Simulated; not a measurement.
The numbers below are computed, except where a source is named.
The bohrium ion Bh3+, configuration [Rn] 5f14 6d4 (the NIST ground configuration).

Code: a radial shooting solver on a logarithmic mesh with Libxc functionals. Model: Dirac Kohn-Sham, PBE, spin-unpolarised, spherical densities, finite nucleus; open shells are shared between the two j in proportion to 2j + 1; Fermi nuclear charge, rms radius 5.97 fm (estimated from 0.836 A^(1/3) + 0.57 fm).

Energy parts (hartree):
part                        energy
total                  -41790.6601
kinetic                 56859.5148
electron-nucleus      -113043.5149
Hartree                 15033.1762
exchange-correlation     -639.8362

Orbitals (lengths in bohr, moments of r in powers of bohr; r(90%) holds 90 % of the orbital's charge):
\begin{tabular}{lrrrr}
orbital & occ. & eigenvalue (hartree) & r(90%) & small-component weight \\ \hline
1s1/2 & 2 & -6220.772 & 0.0202 & 1.83e-01 \\
2s1/2 & 2 & -1237.048 & 0.0706 & 4.47e-02 \\
2p1/2 & 2 & -1202.499 & 0.0600 & 4.52e-02 \\
2p3/2 & 4 & -894.1550 & 0.0767 & 3.52e-02 \\
3s1/2 & 2 & -327.6343 & 0.172 & 1.56e-02 \\
3p1/2 & 2 & -311.0190 & 0.164 & 1.57e-02 \\
3p3/2 & 4 & -237.2581 & 0.195 & 1.27e-02 \\
3d3/2 & 4 & -211.2027 & 0.173 & 1.26e-02 \\
3d5/2 & 6 & -197.8882 & 0.181 & 1.20e-02 \\
4s1/2 & 2 & -91.63281 & 0.357 & 6.00e-03 \\
4p1/2 & 2 & -83.64701 & 0.355 & 5.92e-03 \\
4p3/2 & 4 & -63.02912 & 0.412 & 4.79e-03 \\
4d3/2 & 4 & -50.53867 & 0.411 & 4.56e-03 \\
4d5/2 & 6 & -47.05219 & 0.426 & 4.32e-03 \\
4f5/2 & 6 & -30.61518 & 0.412 & 3.97e-03 \\
4f7/2 & 8 & -29.61021 & 0.419 & 3.87e-03 \\
5s1/2 & 2 & -23.23632 & 0.700 & 2.20e-03 \\
5p1/2 & 2 & -19.77420 & 0.721 & 2.09e-03 \\
5p3/2 & 4 & -14.10928 & 0.839 & 1.64e-03 \\
5d3/2 & 4 & -9.05685 & 0.917 & 1.40e-03 \\
5d5/2 & 6 & -8.23609 & 0.956 & 1.31e-03 \\
6s1/2 & 2 & -4.60622 & 1.49 & 5.89e-04 \\
6p1/2 & 2 & -3.46096 & 1.63 & 4.99e-04 \\
5f5/2 & 6 & -2.44905 & 1.26 & 8.58e-04 \\
6p3/2 & 4 & -2.43371 & 1.99 & 3.39e-04 \\
5f7/2 & 8 & -2.29862 & 1.30 & 8.20e-04 \\
6d3/2 & 1.6 & -1.17950 & 2.74 & 1.83e-04 \\
7s1/2 & 0 & -1.14213 & 3.52 & 1.09e-04 \\
6d5/2 & 2.4 & -1.10076 & 2.89 & 1.63e-04 \\
7p1/2 & 0 & -0.87961 & 4.07 & 8.29e-05 \\
7p3/2 & 0 & -0.72984 & 4.74 & 6.32e-05 \\
\end{tabular}

The highest occupied level is 6d5/2 at -29.953 eV. The configuration is held as typed, so some empty levels lie below it. For comparison, the ionisation energy in NIST's Atomic Spectra Database is 37.3 eV (semi-empirical). In exact Kohn-Sham theory the highest level is minus the ionisation energy, but local and semilocal functionals leave it too shallow, through self-interaction and a potential that decays too fast; potentials with the right tail come closer.

Beside tabulated values, note that spin-unpolarised runs miss the spin-polarisation part of the exchange energy of open shells.

Cost: the run behind this took 0.29 s of wall time on one thread (processor not recorded).
